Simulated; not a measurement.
Calculated with an electronic-structure code (gas phase, PBE0-D4/def2-TZVP geometries, no zero-point term in ΔE). CBS: MP2 limit from def2 TZ/QZ plus the TZ coupled-cluster correction, frozen cores. This one scheme is used for every species. DFT in def2-TZVPP. B3LYP here is the variant with VWN-RPA as its local correlation; programs differ in this. One conformer a species, not always the lowest.

Consider the cleavage of the Al–Si bond: `CC[SiH](F)[AlH2]` + `CC(=N)O` → `C/C(O)=[N]\[AlH2]` + `CC[SiH2]F`.

`CC[SiH](F)[AlH2]`:

```xyz
13

C    -0.735    0.241   -2.005
C     0.159   -0.294   -0.889
Si   -0.278    0.375    0.808
F    -1.827    0.008    1.100
Al    1.164   -0.463    2.633
H    -0.453   -0.174   -2.977
H    -0.668    1.329   -2.077
H    -1.782   -0.011   -1.828
H     1.209   -0.037   -1.076
H     0.119   -1.389   -0.858
H    -0.225    1.870    0.733
H     2.735   -0.224    2.538
H     0.583   -1.231    3.898
```

`CC(=N)O`:

```xyz
9

C    -1.021   -0.049    0.206
C     0.451    0.035   -0.031
N     1.098   -0.142   -1.102
O     1.113    0.346    1.098
H    -1.231   -0.807    0.964
H    -1.388    0.905    0.591
H    -1.553   -0.297   -0.711
H     0.481   -0.370   -1.873
H     2.049    0.379    0.858
```

`C/C(O)=[N]\[AlH2]`:

Cartesian coordinates in Å:
```
C -0.176 1.000 1.406
C -0.602 0.192 0.221
O -1.953 0.195 0.113
N 0.140 -0.413 -0.578
Al 1.338 -1.187 -1.574
H -0.619 0.584 2.314
H 0.907 1.003 1.492
H -0.544 2.024 1.307
H -2.166 -0.338 -0.664
H 1.771 -2.667 -1.216
H 1.906 -0.393 -2.820
```

`CC[SiH2]F`:

Cartesian coordinates in Å:
```
C -1.399 -0.245 -0.055
C -0.026 -0.380 0.602
Si 1.336 0.501 -0.307
F 1.453 -0.093 -1.794
H -1.396 -0.658 -1.066
H -2.168 -0.772 0.515
H -1.704 0.802 -0.130
H -0.045 0.020 1.623
H 0.254 -1.435 0.699
H 1.043 1.952 -0.441
H 2.651 0.307 0.355
```

Task: Is it downhill or uphill in electronic energy at CCSD(T)/CBS, and by how much? (Estimate.)

Result: the program gave: Downhill: ΔE = -105.6 kJ/mol.

Task: What do these levels give: PBE-D4, B3LYP-D4, ωB97X-V, ωB97M-V, MP2/def2-QZVPP, SCS-MP2/def2-QZVPP? (Estimate.)

Result: The calculation gave: PBE-D4 -91.8, B3LYP-D4 -110.3, ωB97X-V -103.7, ωB97M-V -111.5, MP2/def2-QZVPP -118.6, SCS-MP2/def2-QZVPP -117.0 kJ/mol.

Largest T1 diagnostic among the species: 0.014.

Wall times of runs on species here (9 to 13 atoms): PBE-D4/def2-TZVPP single point (4 runs), 2.3 to 2.8 s each on 2 to 4 threads; B3LYP-D4/def2-TZVPP single point (4 runs), 3.3 to 4.9 s each on 2 to 4 threads; B97M-V/def2-TZVPP single point (2 runs), 8.5 to 9 s each on 2 threads; MP2/def2-QZVPP single point (3 runs), 18 to 23 s each on 2 to 4 threads; CCSD(T)/def2-QZVPP single point, 43 s on one NVIDIA H100 GPU, with 2 threads; CCSD(T)/def2-TZVPP single point (4 runs), 7.5 s to 3 min each on 2 to 4 threads, plus one NVIDIA H100 GPU for one of the runs. They ran on various AMD EPYC and Arm Neoverse processors. The hosts and some GPUs were shared with other jobs. The program was a development build.
